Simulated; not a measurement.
Reactions of BF₂HS, SMILES `FB(F)S`.

Computed with an electronic-structure code on PBE0-D4/def2-TZVP structures; ΔE is electronic, products minus reactants. CCSD(T)/CBS is the MP2 limit (def2-TZVPP, def2-QZVPP) plus CCSD(T) − MP2 in def2-TZVPP, frozen cores. Small cases extrapolate CCSD(T) itself. For Br, Ge outer-core shells are correlated without core-valence functions, which leaves a few kJ/mol of doubt a bond. Scalar relativity is left out up to krypton. One conformer a species, not always the lowest.

(1) Order these by ΔE at CCSD(T)/CBS, lowest first. (Best estimate.)
A. `FB(F)S` + `FC#C[CH2][GeH3]` → `FB(S)[CH2][GeH3]` + `FC#CF`
B. `FB(F)S` + `CCC[SiH2]S` → `CCB(F)S` + `FC[SiH2]S`
C. `FB(F)S` + HBr → `FB(F)Br` + H₂S
D. `FB(F)S` + H₂O → `OB(F)F` + H₂S
E. `FB(F)S` + `[SiH3]OC1CO1` → `FB(S)O[SiH3]` + `FC1CO1`
F. `FB(F)S` + `N#CC(N)O[SiH3]` → `N#CB(F)F` + `NC(S)O[SiH3]`
G. `FB(F)S` + `CC` → `CCB(F)S` + H–F

Largest T1 diagnostic: 0.014, for `N#CB(F)F`.

Extrapolated directly: `FB(F)S` + H₂O → `OB(F)F` + H₂S.

Answers

(1) D (-68.4 kJ/mol), C (-4.6 kJ/mol), E (+14.8 kJ/mol), F (+39.3 kJ/mol), G (+130.9 kJ/mol), B (+205.4 kJ/mol), A (+256.7 kJ/mol).

Wall times of runs on species here: PBE0-D4/def2-TZVP vibrational analysis (15 runs), 0.8 s to 3 min each. They ran on 2 to 4 threads of various AMD EPYC, Arm Neoverse and Intel Xeon processors (where recorded). Some shared hosts; development build.
